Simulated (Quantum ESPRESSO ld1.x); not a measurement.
Input file for ld1.x (Quantum ESPRESSO 7.5):

```
 &input
    zed=93.0,
    iswitch=1,
    rel=1,
    dft='PBE',
    config='[Rn] 5f4 6d1 7s1',
    verbosity='high',
    prefix='ld1',
    max_out_wfc=37,
    file_charge='ld1.rho',
 /
```

Output:

```
     Program LD1 v.7.5 starts

     --------------------------- All-electron run ----------------------------

     scalar relativistic calculation

     atomic number is 93.00
     dft =PBE   lsd =0 sic =0 latt =0  beta=0.20 tr2=1.0E-14
     Exchange-correlation= PBE
                           (   1   4   3   4   0   0   0)
     mesh =2143 r(mesh) =  99.82319 a.u. xmin = -8.00 dx = 0.00800
     1 Ry =  13.60569312 eV, c = 137.03599908

     n l     nl                  e(Ry)          e(Ha)          e(eV)
     1 0     1S 1( 2.00)   -8763.717685911   -4381.858842956-119236.4534511
     2 0     2S 1( 2.00)   -1645.797915894    -822.898957947 -22392.2213861
     2 1     2P 1( 6.00)   -1361.045275357    -680.522637678 -18517.9643430
     3 0     3S 1( 2.00)    -417.422942765    -208.711471382  -5679.3284618
     3 1     3P 1( 6.00)    -338.640748512    -169.320374256  -4607.4421032
     4 0     4S 1( 2.00)    -107.477931516     -53.738965758  -1462.3117537
     4 1     4P 1( 6.00)     -81.771779513     -40.885889756  -1112.5617382
     3 2     3D 1(10.00)    -271.724227752    -135.862113876  -3696.9964569
     5 0     5S 1( 2.00)     -24.412838826     -12.206419413   -332.1535933
     5 1     5P 1( 6.00)     -16.428223735      -8.214111867   -223.5173707
     4 2     4D 1(10.00)     -56.384029050     -28.192014525   -767.1437963
     6 0     6S 1( 2.00)      -4.125824216      -2.062912108    -56.1346982
     5 2     5D 1(10.00)      -8.144561864      -4.072280932   -110.8124093
     4 3     4F 1(14.00)     -29.617807030     -14.808903515   -402.9707934
     6 1     6P 1( 6.00)      -2.217166862      -1.108583431    -30.1660919
     5 3     5F 1( 4.00)      -0.765632327      -0.382816164    -10.4169585
     6 2     6D 1( 1.00)      -0.580304613      -0.290152307     -7.8954465
     7 0     7S 1( 1.00)      -0.694216586      -0.347108293     -9.4452978

     final scf error:  6.7E-15 reached in  32 iterations

     Etot =  -57534.156911 Ry,  -28767.078455 Ha, -782792.083016 eV

     Ekin =   68082.204845 Ry,   34041.102422 Ha,  926305.586255 eV
     Encl = -145977.977763 Ry,  -72988.988882 Ha,-1986131.568160 eV
     Eh   =   21323.637614 Ry,   10661.818807 Ha,  290122.869645 eV
     Exc  =    -962.021607 Ry,    -481.010803 Ha,  -13088.970757 eV

     normalization and overlap integrals

     s(1S/1S) =  1.000000  <r> =   0.0134  <r2> =    0.0003  r(max) =   0.0079
     s(1S/2S) = -0.055755
     s(1S/3S) = -0.024349
     s(1S/4S) = -0.012382
     s(1S/5S) = -0.006241
     s(1S/6S) = -0.002801
     s(1S/7S) = -0.000992
     s(2S/2S) =  1.000000  <r> =   0.0563  <r2> =    0.0038  r(max) =   0.0476
     s(2S/3S) = -0.016076
     s(2S/4S) = -0.007770
     s(2S/5S) = -0.003869
     s(2S/6S) = -0.001731
     s(2S/7S) = -0.000613
     s(2P/2P) =  1.000000  <r> =   0.0527  <r2> =    0.0034  r(max) =   0.0406
     s(2P/3P) = -0.012057
     s(2P/4P) = -0.005561
     s(2P/5P) = -0.002651
     s(2P/6P) = -0.001054
     s(3S/3S) =  1.000000  <r> =   0.1454  <r2> =    0.0242  r(max) =   0.1347
     s(3S/4S) = -0.005782
     s(3S/5S) = -0.002765
     s(3S/6S) = -0.001226
     s(3S/7S) = -0.000434
     s(3P/3P) =  1.000000  <r> =   0.1500  <r2> =    0.0261  r(max) =   0.1380
     s(3P/4P) = -0.004732
     s(3P/5P) = -0.002166
     s(3P/6P) = -0.000854
     s(4S/4S) =  1.000000  <r> =   0.3145  <r2> =    0.1116  r(max) =   0.2998
     s(4S/5S) = -0.002027
     s(4S/6S) = -0.000875
     s(4S/7S) = -0.000308
     s(4P/4P) =  1.000000  <r> =   0.3394  <r2> =    0.1307  r(max) =   0.3196
     s(4P/5P) = -0.001627
     s(4P/6P) = -0.000626
     s(3D/3D) =  1.000000  <r> =   0.1365  <r2> =    0.0218  r(max) =   0.1121
     s(3D/4D) = -0.003479
     s(3D/5D) = -0.001412
     s(3D/6D) = -0.000370
     s(5S/5S) =  1.000000  <r> =   0.6526  <r2> =    0.4757  r(max) =   0.6209
     s(5S/6S) = -0.000582
     s(5S/7S) = -0.000202
     s(5P/5P) =  1.000000  <r> =   0.7355  <r2> =    0.6068  r(max) =   0.6889
     s(5P/6P) = -0.000408
     s(4D/4D) =  1.000000  <r> =   0.3520  <r2> =    0.1425  r(max) =   0.3222
     s(4D/5D) = -0.001185
     s(4D/6D) = -0.000305
     s(6S/6S) =  1.000000  <r> =   1.4360  <r2> =    2.3029  r(max) =   1.3171
     s(6S/7S) = -0.000112
     s(5D/5D) =  1.000000  <r> =   0.8615  <r2> =    0.8426  r(max) =   0.7768
     s(5D/6D) = -0.000192
     s(4F/4F) =  1.000000  <r> =   0.3473  <r2> =    0.1411  r(max) =   0.2812
     s(4F/5F) = -0.000573
     s(6P/6P) =  1.000000  <r> =   1.7766  <r2> =    3.5510  r(max) =   1.5831
     s(5F/5F) =  1.000000  <r> =   1.3964  <r2> =    2.4238  r(max) =   1.0196
     s(6D/6D) =  1.000000  <r> =   2.9148  <r2> =    9.9149  r(max) =   2.3057
     s(7S/7S) =  1.000000  <r> =   3.7014  <r2> =   15.3422  r(max) =   3.2785

     ------------------------ End of All-electron run ------------------------
```

Run on one thread of a shared host, so times are rough (Intel(R) Xeon(R) Processor @ 2.60GHz): 0.68 s of CPU time, 1.6 s wall, 32 iterations on 2143 mesh points.
